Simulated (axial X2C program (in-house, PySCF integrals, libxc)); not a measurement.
Outer orbitals of LvN⁻ at 2.399 Å, HF

Calculated with an in-house all-electron X2C program for linear molecules (integrals from PySCF). Spin-free means the one-electron spin-free X2C Hamiltonian; two-component (2c) means X2C with spin–orbit coupling and atomic mean-field two-electron Coulomb and Gaunt terms, so the difference of the two also holds small scalar two-electron terms. Basis: Lv dyall-acv3z [15s17p12d9f1g], N dyall-av3z [7s7p3d2f] (cores contracted in-house); Gaussian nuclei, density fitting, unrestricted open shells. Masses: Lv 293 u (mass number), N 14.003 u.

The distance is close to the 2c PBE0 minimum; the highest filled and lowest empty levels are listed.

Spin-free orbitals, state M_S = 1, Λ = 0 (beyond evenly filled blocks: π+α, π-α) (Löwdin shares):

| symmetry | occupied | ε (eV) | atomic character |
| --- | --- | --- | --- |
| π-β | yes | -27.42 | 99% Lv d |
| π+β | yes | -27.42 | 99% Lv d |
| π-α | yes | -27.29 | 99% Lv d |
| π+α | yes | -27.29 | 99% Lv d |
| δ-α | yes | -27.12 | 100% Lv d |
| δ+α | yes | -27.12 | 100% Lv d |
| δ+β | yes | -27.09 | 100% Lv d |
| δ-β | yes | -27.09 | 100% Lv d |
| σα | yes | -25.67 | 67% N s, 22% Lv d, 5% Lv s |
| σβ | yes | -21.67 | 78% Lv s, 8% N p, 7% N s |
| σα | yes | -20.28 | 79% Lv s, 9% N p, 6% N s |
| σβ | yes | -15.50 | 77% N s, 9% Lv p, 6% Lv s |
| π-α | yes | -9.96 | 95% N p, 2% Lv f |
| π+α | yes | -9.96 | 95% N p, 2% Lv f |
| σα | yes | -8.97 | 86% N p, 7% Lv p, 3% Lv s |
| σβ | yes | -3.47 | 52% Lv p, 40% N p, 3% N s |
| π-β | yes | -2.30 | 86% Lv p, 10% N p, 4% N d |
| π+β | yes | -2.30 | 86% Lv p, 10% N p, 4% N d |
| π-α | yes | -1.87 | 89% Lv p, 4% N p, 4% N d |
| π+α | yes | -1.87 | 89% Lv p, 4% N p, 4% N d |
| σα | no | 3.61 | 90% Lv p, 8% Lv s |
| σβ | no | 3.64 | 92% Lv p, 4% Lv s, 2% N p |
| π-β | no | 3.82 | 99% Lv p |
| π+β | no | 3.82 | 99% Lv p |
| π-α | no | 3.83 | 99% Lv p |
| π+α | no | 3.83 | 99% Lv p |

Spinors with spin–orbit coupling (state Ω = 1):

```tsv
ω	occupied	ε (eV)	atomic character	λ mixture
1/2	yes	-26.25	67% N s, 21% Lv d, 4% Lv s	88% σ, 12% π
-1/2	yes	-24.74	96% Lv d	60% σ, 40% π
-3/2	yes	-24.56	99% Lv d	80% π, 20% δ
3/2	yes	-24.47	99% Lv d	79% π, 21% δ
5/2	yes	-24.45	100% Lv d	100% δ
-5/2	yes	-24.42	100% Lv d	100% δ
1/2	yes	-24.30	83% Lv d, 13% N s, 3% Lv s	69% σ, 31% π
-1/2	yes	-21.77	79% Lv s, 8% N p, 6% N s	99% σ, 1% π
1/2	yes	-20.95	78% Lv s, 8% N p, 7% N s	100% σ
-1/2	yes	-15.50	76% N s, 11% Lv p, 5% Lv s	99% σ, 1% π
1/2	yes	-10.13	48% N p, 48% Lv p	72% σ, 28% π
-1/2	yes	-10.06	77% N p, 19% Lv p	92% π, 8% σ
3/2	yes	-9.74	95% N p, 2% Lv f	100% π
-1/2	yes	-8.32	67% Lv p, 25% N p, 3% N s	72% π, 28% σ
1/2	yes	-7.38	49% Lv p, 43% N p, 2% N d	52% σ, 48% π
-1/2	yes	-1.77	55% Lv p, 38% N p, 3% Lv s	70% σ, 30% π
-3/2	yes	-0.79	81% Lv p, 16% N p, 3% N d	100% π
3/2	yes	-0.45	87% Lv p, 6% N p, 3% N d	100% π
1/2	no	3.51	81% Lv p, 18% Lv s	97% σ, 3% π
-1/2	no	3.55	89% Lv p, 8% Lv s, 2% N p	100% σ
1/2	no	3.65	97% Lv p	97% π, 3% σ
-1/2	no	3.67	97% Lv p	97% π, 3% σ
```

**Question.** How does the gap between the highest filled and lowest empty level change from the spin-free to the 2c table?

**Answer.** From 5.48 to 3.96 eV at HF, a change of -1.52 eV.

Mulliken charges and populations of the two-component result (they depend on the basis, above all on diffuse functions):

Lv -0.53 e (s 13.98 p 34.55 d 40.00 f 28.01), N -0.47 e (s 4.02 p 3.42 d 0.02). ⟨Lz⟩ = -0.19 ħ and ⟨Sz⟩ = 1.19 ħ (-0.02 and 1.21 on the two atoms), which add up to Ω.

One determinant describes the state; a PBE0 search over occupations chose it and may have missed a lower one. With several unpaired electrons one determinant need not be a pure state. Open-shell Ω = 0 determinants with evenly filled partner blocks cannot be reached by this program, so the Ω shown need not be the lowest component. This is the Ω = 1 component of a π² triplet; the 0⁺ component is not one determinant and can lie lowest. The determinant is spin-polarised beyond a pure state at some levels (its spin-free form has ⟨S²⟩ too high), which makes Re and μ there less reliable.

Time and hardware: 3 timed runs behind this (inputs of 2 atoms) took 17 s to 1.9 min of wall time each, on one thread of Arm Neoverse N1. The hosts were shared, so the times are rough.
